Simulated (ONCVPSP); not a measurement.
**Pseudopotential generation for americium: ONCV, LDA (Perdew-Zunger), fully relativistic.**

The input file (ONCVPSP 4.0.1):

```
# ATOM AND REFERENCE CONFIGURATION
# atsym  z   nc   nv     iexc    psfile
  Am 95.00   14    4        3      upf
#
#   n    l    f
    1    0    2.00
    2    0    2.00
    2    1    6.00
    3    0    2.00
    3    1    6.00
    3    2   10.00
    4    0    2.00
    4    1    6.00
    4    2   10.00
    4    3   14.00
    5    0    2.00
    5    1    6.00
    5    2   10.00
    5    3    6.00
    6    0    2.00
    6    1    6.00
    6    2    1.00
    7    0    0.50
#
# PSEUDOPOTENTIAL AND OPTIMIZATION
# lmax
    2
#
#   l,   rc,      ep,       ncon, nbas, qcut
    0    2.20    0.00    4    7    4.50
    1    2.90    0.00    4    7    4.70
    2    3.95    0.00    4    8    4.40
#
# LOCAL POTENTIAL
# lloc, lpopt,  rc(5),   dvloc0
    4    5    1.95    3.00
#
# VANDERBILT-KLEINMAN-BYLANDER PROJECTORs
# l, nproj, debl
    0    2    0.60
    1    2    1.40
    2    2    3.30
#
# MODEL CORE CHARGE
# icmod, fcfact, rcfact
    3    1.75    1.50
#
# LOG DERIVATIVE ANALYSIS
# epsh1, epsh2, depsh
   -4.00    5.00    0.02
#
# OUTPUT GRID
# rlmax, drl
    6.00    0.01
#
# TEST CONFIGURATIONS
# ncnf
    4
# nvcnf
#   n    l    f
    4
    6    0    2.00
    6    1    6.00
    6    2    1.00
    7    0    2.00
#
    4
    6    0    2.00
    6    1    6.00
    6    2    1.00
    7    0    1.00
#
    4
    6    0    2.00
    6    1    6.00
    6    2    1.00
    7    0    0.00
#
    4
    6    0    2.00
    6    1    6.00
    6    2    2.00
    7    0    1.00
#
```

Command:

```bash
oncvpspr.x < Am.dat > Am.out
```

The program printed (shortened: citation, most of the input echo, consistency checks and plot data are left out):

```
ONCVPSP  (Optimized Norm-Conservinng Vanderbilt PSeudopotential)
relativistic version 4.0.1

#   n    l    f        energy (Ha)
    1    0    2.00    -4.6031987D+03
    2    0    2.00    -8.7069963D+02
    2    1    6.00    -6.7521774D+02    -8.4038122D+02
    3    0    2.00    -2.2239486D+02
    3    1    6.00    -1.7025825D+02    -2.0863573D+02
    3    2   10.00    -1.4113672D+02    -1.4877766D+02
    4    0    2.00    -5.8052258D+01
    4    1    6.00    -4.1627282D+01    -5.1805598D+01
    4    2   10.00    -2.9925599D+01    -3.1775813D+01
    4    3   14.00    -1.6449972D+01    -1.6945591D+01
    5    0    2.00    -1.3459667D+01
    5    1    6.00    -8.4487519D+00    -1.0971447D+01
    5    2   10.00    -4.4443684D+00    -4.8204472D+00
    5    3    6.00    -5.6540318D-01    -6.1159366D-01
    6    0    2.00    -2.3499487D+00
    6    1    6.00    -1.2040006D+00    -1.6165575D+00
    6    2    1.00    -4.0695143D-01    -4.3389834D-01
    7    0    0.50    -4.7565441D-01

Reference configufation results
  iterations    26
  all-electron total energy (Ha)   -3.05052459D+04

Begin loop to  construct optimized pseudo wave functions
and semi-local pseudopoentials for all angular momenta

Calculating optimized projector #   1

 for l=   0

    Fraction of norm inside rc  0.955494
    Optimizing pswf for qcut=   4.50 a_B^-1,  ecut=  10.14 Ha
    Residual kinetic energy error=  2.81D-04 Ha

    Energy error per electron        Cutoff
         Ha          eV             Ha
         0.01000     0.27211        6.29
         0.00100     0.02721        8.90
         0.00010     0.00272       19.13
         0.00001     0.00027       27.49

Calculating optimized projector #   2

 for l=   0

    Fraction of norm inside rc  0.098142
    Optimizing pswf for qcut=   4.50 a_B^-1,  ecut=  10.14 Ha
    Residual kinetic energy error=  3.99D-04 Ha

    Energy error per electron        Cutoff
         Ha          eV             Ha
         0.01000     0.27211        5.60
         0.00100     0.02721        9.06
         0.00010     0.00272       16.94
         0.00001     0.00027       32.32

WARNING wellstate: moderately localized bound state found for n= 7 l=  1
WARNING scattering state with energy  0.05000000
WARNING will be used for the first projector

   Wellstate for l =  1  n =  8 kap= -2
     eigenvalue =   0.0500
     asymptotic potential =   0.5500
     half-point radius =  9.2165

Calculating optimized projector #   1

 for l=   1

    Fraction of norm inside rc  0.952241
    Optimizing pswf for qcut=   4.70 a_B^-1,  ecut=  11.07 Ha
    Residual kinetic energy error=  1.11D-07 Ha

    Energy error per electron        Cutoff
         Ha          eV             Ha
         0.01000     0.27211        3.91
         0.00100     0.02721        5.14
         0.00010     0.00272        6.20
         0.00001     0.00027        7.10

Calculating optimized projector #   2

 for l=   1

    Fraction of norm inside rc  0.090893
    Optimizing pswf for qcut=   4.70 a_B^-1,  ecut=  11.07 Ha
    Residual kinetic energy error=  2.46D-06 Ha

    Energy error per electron        Cutoff
         Ha          eV             Ha
         0.01000     0.27211        3.19
         0.00100     0.02721        4.38
         0.00010     0.00272        5.98
         0.00001     0.00027        9.71

   Wellstate for l =  1  n =  8 kap=  1
     eigenvalue =  -0.2166

Calculating optimized projector #   1

 for l=   1

    Fraction of norm inside rc  0.985398
    Optimizing pswf for qcut=   4.70 a_B^-1,  ecut=  11.07 Ha
    Residual kinetic energy error=  4.26D-07 Ha

    Energy error per electron        Cutoff
         Ha          eV             Ha
         0.01000     0.27211        5.53
         0.00100     0.02721        7.16
         0.00010     0.00272        8.54
         0.00001     0.00027        9.67

Calculating optimized projector #   2

 for l=   1

    Fraction of norm inside rc  0.122409
    Optimizing pswf for qcut=   4.70 a_B^-1,  ecut=  11.07 Ha
    Residual kinetic energy error=  6.85D-07 Ha

    Energy error per electron        Cutoff
         Ha          eV             Ha
         0.01000     0.27211        4.27
         0.00100     0.02721        5.98
         0.00010     0.00272        7.27
         0.00001     0.00027        8.61

   Wellstate for l =  2  n = 11 kap= -3
     eigenvalue =   2.8930
     asymptotic potential =   3.3930
     half-point radius =  6.8170

Calculating optimized projector #   1

 for l=   2

    Fraction of norm inside rc  0.864566
    Optimizing pswf for qcut=   4.40 a_B^-1,  ecut=   9.67 Ha
    Residual kinetic energy error=  4.36D-09 Ha

    Energy error per electron        Cutoff
         Ha          eV             Ha
         0.01000     0.27211        3.74
         0.00100     0.02721        5.12
         0.00010     0.00272        6.33
         0.00001     0.00027        7.28

Calculating optimized projector #   2

 for l=   2

    Fraction of norm inside rc  0.175736
    Optimizing pswf for qcut=   4.40 a_B^-1,  ecut=   9.67 Ha
    Residual kinetic energy error=  1.22D-05 Ha

    Energy error per electron        Cutoff
         Ha          eV             Ha
         0.01000     0.27211        5.88
         0.00100     0.02721        7.81
         0.00010     0.00272        8.95
         0.00001     0.00027       10.02

   Wellstate for l =  2  n = 11 kap=  2
     eigenvalue =   2.8661

Calculating optimized projector #   1

 for l=   2

    Fraction of norm inside rc  0.891200
    Optimizing pswf for qcut=   4.40 a_B^-1,  ecut=   9.67 Ha
    Residual kinetic energy error=  6.65D-09 Ha

    Energy error per electron        Cutoff
         Ha          eV             Ha
         0.01000     0.27211        4.00
         0.00100     0.02721        5.36
         0.00010     0.00272        6.52
         0.00001     0.00027        7.49

Calculating optimized projector #   2

 for l=   2

    Fraction of norm inside rc  0.179601
    Optimizing pswf for qcut=   4.40 a_B^-1,  ecut=   9.67 Ha
    Residual kinetic energy error=  1.70D-05 Ha

    Energy error per electron        Cutoff
         Ha          eV             Ha
         0.01000     0.27211        6.08
         0.00100     0.02721        8.04
         0.00010     0.00272        9.08
         0.00001     0.00027       10.44

Construct Vanderbilt / Kleinmman-Bylander projectors

B matrix Hermiticity error, ll=  0  kap= -1
   1   2    2.3779D-04

  Orthonormal projector coefficients  3.1987E+00 -5.0996E-01

B matrix Hermiticity error, ll=  1  kap= -2
   1   2   -8.5194D-05

  Orthonormal projector coefficients  1.0906E+00 -4.0235E-01

B matrix Hermiticity error, ll=  1  kap=  1
   1   2   -1.2820D-04

  Orthonormal projector coefficients  6.5770E-01 -6.3579E-01

B matrix Hermiticity error, ll=  2  kap= -3
   1   2    1.4832D-04

  Orthonormal projector coefficients  9.1188E-01  2.9639E-01

B matrix Hermiticity error, ll=  2  kap=  2
   1   2    1.6025D-04

  Orthonormal projector coefficients  1.6521E+00  4.1180E-01

 Orthonormal scalar projector coefficients, l =  1
  9.0019E-01 -3.6465E-01 -7.2032E-02  2.6398E-03

 Orthonormal spin-orbit projector coefficients, l =  1
  6.3513E-01 -2.3263E-01  6.6968E-02 -2.5234E-02

 Orthonormal scalar projector coefficients, l =  2
  1.1454E+00  3.8639E-01  1.6618E-02  2.0692E-03

 Orthonormal spin-orbit projector coefficients, l =  2
 -4.0354E-01  5.3750E-02  2.1823E-02 -1.4289E-02

Model core correction analysis
  based on d2Exc/dn_idn_j

d2excae - all-electron derivatives

   -1.758991D-02   -1.410705D-02   -5.059987D-03   -1.943488D-03
   -1.410675D-02   -1.462697D-02   -8.863941D-03   -4.223079D-03
   -5.060016D-03   -8.864068D-03   -1.600088D-02   -1.768655D-02
   -1.943387D-03   -4.222184D-03   -1.767459D-02   -2.724175D-02

d2excps - pseudofunction derivatives with no core correction

   -4.181270D-02   -2.960474D-02   -9.298926D-03   -4.865460D-03
   -2.960640D-02   -2.705159D-02   -1.455880D-02   -7.269390D-03
   -9.299154D-03   -1.455785D-02   -2.426523D-02   -2.530978D-02
   -4.865713D-03   -7.266232D-03   -2.527631D-02   -3.774320D-02

rms 2nd derivative error    1.016251E-02

rmatch, rhocmatch    1.3824    3.1449

Teter function model core charge with specified parameters

d2excps - pseudofunction derivatives with core correction

   -3.008491D-02   -2.268067D-02   -7.769506D-03   -3.620433D-03
   -2.268084D-02   -2.181773D-02   -1.285127D-02   -6.530261D-03
   -7.769820D-03   -1.285064D-02   -2.319241D-02   -2.494586D-02
   -3.620220D-03   -6.527130D-03   -2.491242D-02   -3.742046D-02

rms 2nd derivative error    6.509599E-03

Pseudoatom total energy  -35.602286

Diagnostic tests using Vanderbilt-Kleinman-Bylander pseudopotentials
  relativistic with J = L +/- 1/2 projectors

   l  kap   rcore       rmatch      e in        delta e    norm test   slope test

   0  -1   2.2043303   2.2712586  -2.3499487   0.0000009   1.0001971   1.0001896
   0  -1   2.2043303   2.2712586  -0.4756544   0.0000024   1.0000303   1.0000259

   1  -2   2.9025773   2.9907058  -1.2040006  -0.0000000   1.0001273   1.0001273
   1   1   2.9025773   2.9907058  -1.6165575   0.0000007   1.0001495   1.0001416
   1  -2   2.9025773   2.9907058   0.0500000   0.0000038   1.0000600   1.0000600
   1   1   2.9025773   2.9907058   0.0092749   0.0000036   1.0000759   1.0000759

   2  -3   3.9616745   4.0819595  -0.4069514  -0.0000001   0.9999953   1.0000012
   2   2   3.9616745   4.0819595  -0.4338983   0.0000003   1.0000036   1.0000049
   2  -3   3.9616745   4.0819595   2.8930486   0.0000212   1.0001683   1.0001683
   2   2   3.9616745   4.0819595   2.8776335   0.0000200   1.0003555   1.0003555

Diagnostic tests using Vanderbilt-Kleinman-Bylander pseudopotentials
  relativistic with scalar and spin-orbit non-local projectors

   l  kap   rcore       rmatch      e in        delta e    norm test   slope test

   0  -1   2.2043303   2.2712586  -2.3499487   0.0000009   1.0001971   1.0001896
   0  -1   2.2043303   2.2712586  -0.4756544   0.0000024   1.0000303   1.0000259

   1  -2   2.9025773   2.9907058  -1.2040006  -0.0000000   1.0001273   1.0001273
   1   1   2.9025773   2.9907058  -1.6165575   0.0000007   1.0001495   1.0001416
   1  -2   2.9025773   2.9907058   0.0500000   0.0000038   1.0000600   1.0000600
   1   1   2.9025773   2.9907058   0.0092749   0.0000036   1.0000759   1.0000759

   2  -3   3.9616745   4.0819595  -0.4069514  -0.0000001   0.9999953   1.0000012
   2   2   3.9616745   4.0819595  -0.4338983   0.0000003   1.0000036   1.0000049
   2  -3   3.9616745   4.0819595   2.8930486   0.0000212   1.0001683   1.0001683
   2   2   3.9616745   4.0819595   2.8776335   0.0000200   1.0003555   1.0003555

Ghost test for J = L + 1/2

 Testing for bound ghosts
   n   l    E NL Schr. Eq   E Basis Diag.   E Cutoff

   1   0       -2.349948       -2.349944     39.27
   2   0       -0.475652       -0.465033     39.27

   2   1       -1.204001       -1.203990     26.80

   3   2       -0.406952       -0.406941     22.04

 Testing for highly-localized positive-energy ghosts
       l    <radius>/rc     E Basis Diag.   E Cutoff

Ghost test for J = L - 1/2

 Testing for bound ghosts
   n   l    E NL Schr. Eq   E Basis Diag.   E Cutoff

   1   0       -2.349948       -2.349944     39.27
   2   0       -0.475652       -0.465033     39.27

   2   1       -1.616557       -1.616543     26.80

   3   2       -0.433898       -0.433887     22.04

 Testing for highly-localized positive-energy ghosts
       l    <radius>/rc     E Basis Diag.   E Cutoff

Test configuration 0

   n   l kap    f        eae           eps        diff
   1   0  -1  2.0000-4603.19868620
   2   0  -1  2.0000 -870.69963326
   2   1  -2  4.0000 -675.21773963
   2   1   1  2.0000 -840.38122020
   3   0  -1  2.0000 -222.39486124
   3   1  -2  4.0000 -170.25824852
   3   1   1  2.0000 -208.63572778
   3   2  -3  6.0000 -141.13672080
   3   2   2  4.0000 -148.77766023
   4   0  -1  2.0000  -58.05225767
   4   1  -2  4.0000  -41.62728186
   4   1   1  2.0000  -51.80559816
   4   2  -3  6.0000  -29.92559890
   4   2   2  4.0000  -31.77581291
   4   3  -4  8.0000  -16.44997187
   4   3   3  6.0000  -16.94559083
   5   0  -1  2.0000  -13.45966687
   5   1  -2  4.0000   -8.44875187
   5   1   1  2.0000  -10.97144668
   5   2  -3  6.0000   -4.44436841
   5   2   2  4.0000   -4.82044715
   5   3  -4  3.4286   -0.56540318
   5   3   3  2.5714   -0.61159366
   6   0  -1  2.0000   -2.34994874   -2.34994787    8.74E-07
   6   1  -2  4.0000   -1.20400059   -1.20400064   -4.62E-08
   6   1   1  2.0000   -1.61655753   -1.61655684    6.94E-07
   6   2  -3  0.6000   -0.40695143   -0.40695157   -1.48E-07
   6   2   2  0.4000   -0.43389834   -0.43389804    3.02E-07
   7   0  -1  0.5000   -0.47565441   -0.47565196    2.45E-06

    Total energies and differences
      AE_ref= -3.05052459E+04  AE_tst= -3.05052459E+04  dif=  0.00E+00
      PS_ref= -3.56022857E+01  PS_tst= -3.56022857E+01  dif=  7.11E-15
      PSP excitation error= -7.11E-15

Test configuration 1

   n   l kap    f        eae           eps        diff
   1   0  -1  2.0000-4602.82894205
   2   0  -1  2.0000 -870.33204910
   2   1  -2  4.0000 -674.85022150
   2   1   1  2.0000 -840.01335197
   3   0  -1  2.0000 -222.02814391
   3   1  -2  4.0000 -169.89155275
   3   1   1  2.0000 -208.26895824
   3   2  -3  6.0000 -140.77005405
   3   2   2  4.0000 -148.41096791
   4   0  -1  2.0000  -57.68542069
   4   1  -2  4.0000  -41.26043378
   4   1   1  2.0000  -51.43876101
   4   2  -3  6.0000  -29.55878041
   4   2   2  4.0000  -31.40899337
   4   3  -4  8.0000  -16.08323591
   4   3   3  6.0000  -16.57885772
   5   0  -1  2.0000  -13.09297508
   5   1  -2  4.0000   -8.08195113
   5   1   1  2.0000  -10.60473103
   5   2  -3  6.0000   -4.07742146
   5   2   2  4.0000   -4.45354270
   5   3  -4  3.4286   -0.19931445
   5   3   3  2.5714   -0.24519869
   6   0  -1  2.0000   -1.98209224   -1.97349044    8.60E-03
   6   1  -2  4.0000   -0.83838406   -0.83334549    5.04E-03
   6   1   1  2.0000   -1.24909399   -1.24222535    6.87E-03
   6   2  -3  0.6000   -0.07608835   -0.07570150    3.87E-04
   6   2   2  0.4000   -0.09680508   -0.09611871    6.86E-04
   7   0  -1  2.0000   -0.17037106   -0.17077012   -3.99E-04

    Total energies and differences
      AE_ref= -3.05052459E+04  AE_tst= -3.05057244E+04  dif= -4.78E-01
      PS_ref= -3.56022857E+01  PS_tst= -3.60811147E+01  dif= -4.79E-01
      PSP excitation error=  3.63E-04

Test configuration 2

   n   l kap    f        eae           eps        diff
   1   0  -1  2.0000-4603.06586832
   2   0  -1  2.0000 -870.56768224
   2   1  -2  4.0000 -675.08581585
   2   1   1  2.0000 -840.24915360
   3   0  -1  2.0000 -222.26329920
   3   1  -2  4.0000 -170.12669690
   3   1   1  2.0000 -208.50414226
   3   2  -3  6.0000 -141.00517524
   3   2   2  4.0000 -148.64610245
   4   0  -1  2.0000  -57.92065749
   4   1  -2  4.0000  -41.49567894
   4   1   1  2.0000  -51.67399768
   4   2  -3  6.0000  -29.79400791
   4   2   2  4.0000  -31.64422078
   4   3  -4  8.0000  -16.31841717
   4   3   3  6.0000  -16.81403701
   5   0  -1  2.0000  -13.32814866
   5   1  -2  4.0000   -8.31719388
   5   1   1  2.0000  -10.83991980
   5   2  -3  6.0000   -4.31275344
   5   2   2  4.0000   -4.68884857
   5   3  -4  3.4286   -0.43426420
   5   3   3  2.5714   -0.48032031
   6   0  -1  2.0000   -2.21805811   -2.21444247    3.62E-03
   6   1  -2  4.0000   -1.07332682   -1.07118467    2.14E-03
   6   1   1  2.0000   -1.48493190   -1.48203097    2.90E-03
   6   2  -3  0.6000   -0.28917751   -0.28894702    2.30E-04
   6   2   2  0.4000   -0.31403741   -0.31369029    3.47E-04
   7   0  -1  1.0000   -0.36881754   -0.36902656   -2.09E-04

    Total energies and differences
      AE_ref= -3.05052459E+04  AE_tst= -3.05054569E+04  dif= -2.11E-01
      PS_ref= -3.56022857E+01  PS_tst= -3.58133167E+01  dif= -2.11E-01
      PSP excitation error=  5.70E-05

Test configuration 3

   n   l kap    f        eae           eps        diff
   1   0  -1  2.0000-4603.33924659
   2   0  -1  2.0000 -870.83915628
   2   1  -2  4.0000 -675.35722930
   2   1   1  2.0000 -840.52088168
   3   0  -1  2.0000 -222.53389658
   3   1  -2  4.0000 -170.39727023
   3   1   1  2.0000 -208.77479256
   3   2  -3  6.0000 -141.27573860
   3   2   2  4.0000 -148.91669374
   4   0  -1  2.0000  -58.19133058
   4   1  -2  4.0000  -41.76635643
   4   1   1  2.0000  -51.94467156
   4   2  -3  6.0000  -30.06465905
   4   2   2  4.0000  -31.91487505
   4   3  -4  8.0000  -16.58898717
   4   3   3  6.0000  -17.08460531
   5   0  -1  2.0000  -13.59862208
   5   1  -2  4.0000   -8.58774919
   5   1   1  2.0000  -11.11041103
   5   2  -3  6.0000   -4.58342884
   5   2   2  4.0000   -4.95948945
   5   3  -4  3.4286   -0.70378094
   5   3   3  2.5714   -0.75013813
   6   0  -1  2.0000   -2.48924270   -2.49355712   -4.31E-03
   6   1  -2  4.0000   -1.34154867   -1.34408340   -2.53E-03
   6   1   1  2.0000   -1.75543452   -1.75888730   -3.45E-03
   6   2  -3  0.6000   -0.52987845   -0.52999987   -1.21E-04
   6   2   2  0.4000   -0.55907013   -0.55934157   -2.71E-04
   7   0  -1  0.0000   -0.58464644   -0.58464644    0.00E+00

    Total energies and differences
      AE_ref= -3.05052459E+04  AE_tst= -3.05049809E+04  dif=  2.65E-01
      PS_ref= -3.56022857E+01  PS_tst= -3.53373639E+01  dif=  2.65E-01
      PSP excitation error=  1.37E-04

Test configuration 4

   n   l kap    f        eae           eps        diff
   1   0  -1  2.0000-4602.80370186
   2   0  -1  2.0000 -870.30491433
   2   1  -2  4.0000 -674.82303469
   2   1   1  2.0000 -839.98637938
   3   0  -1  2.0000 -222.00154943
   3   1  -2  4.0000 -169.86497160
   3   1   1  2.0000 -208.24233395
   3   2  -3  6.0000 -140.74329842
   3   2   2  4.0000 -148.38417767
   4   0  -1  2.0000  -57.65884102
   4   1  -2  4.0000  -41.23381965
   4   1   1  2.0000  -51.41217741
   4   2  -3  6.0000  -29.53212544
   4   2   2  4.0000  -31.38234568
   4   3  -4  8.0000  -16.05664668
   4   3   3  6.0000  -16.55227261
   5   0  -1  2.0000  -13.06601058
   5   1  -2  4.0000   -8.05469239
   5   1   1  2.0000  -10.57770478
   5   2  -3  6.0000   -4.04964727
   5   2   2  4.0000   -4.42589594
   5   3  -4  3.4286   -0.17160248
   5   3   3  2.5714   -0.21731831
   6   0  -1  2.0000   -1.95272074   -1.94394546    8.78E-03
   6   1  -2  4.0000   -0.81192302   -0.80609421    5.83E-03
   6   1   1  2.0000   -1.22059352   -1.21299876    7.59E-03
   6   2  -3  1.2000   -0.06235189   -0.06181048    5.41E-04
   6   2   2  0.8000   -0.08131469   -0.08046253    8.52E-04
   7   0  -1  1.0000   -0.16101738   -0.16143731   -4.20E-04

    Total energies and differences
      AE_ref= -3.05052459E+04  AE_tst= -3.05056357E+04  dif= -3.90E-01
      PS_ref= -3.56022857E+01  PS_tst= -3.59914081E+01  dif= -3.89E-01
      PSP excitation error= -6.48E-04
```

The run took about 8.3 s on one core of a shared server CPU.
